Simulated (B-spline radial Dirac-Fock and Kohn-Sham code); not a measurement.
# Scattering functions of U⁴⁴⁺

System: uranium as U⁴⁴⁺, configuration [Kr] 4d10 4f2.

The computed values come from a radial atomic solver: Dirac-Fock orbitals of the configuration average with a finite nucleus. f₀ is the Fourier transform of the spherical electron density, S the Waller-Hartree incoherent function, and s = sin θ/λ.

```
s (Å⁻¹)      f₀       S
      0  48.000   0.000
   0.05  47.949   0.040
    0.1  47.798   0.159
   0.15  47.547   0.355
    0.2  47.199   0.626
   0.25  46.757   0.968
    0.3  46.226   1.375
   0.35  45.610   1.842
    0.4  44.915   2.362
   0.45  44.148   2.931
    0.5  43.315   3.539
    0.6  41.481   4.851
    0.7  39.474   6.246
    0.8  37.356   7.681
    0.9  35.186   9.118
      1  33.020  10.533
    1.1  30.906  11.909
    1.2  28.884  13.238
    1.4  25.228  15.748
    1.6  22.187  18.075
    1.8  19.769  20.237
      2  17.895  22.239
    2.5  14.785  26.517
      3  12.629  29.791
    3.5  10.683  32.300
      4   8.916  34.303
      5   6.391  37.382
      6   5.127  39.658
```

f₀ starts at the number of electrons, 48, and has fallen to half at s ≈ 1.48 Å⁻¹. The sum of ⟨r²⟩ over the electrons is 2.754 bohr².
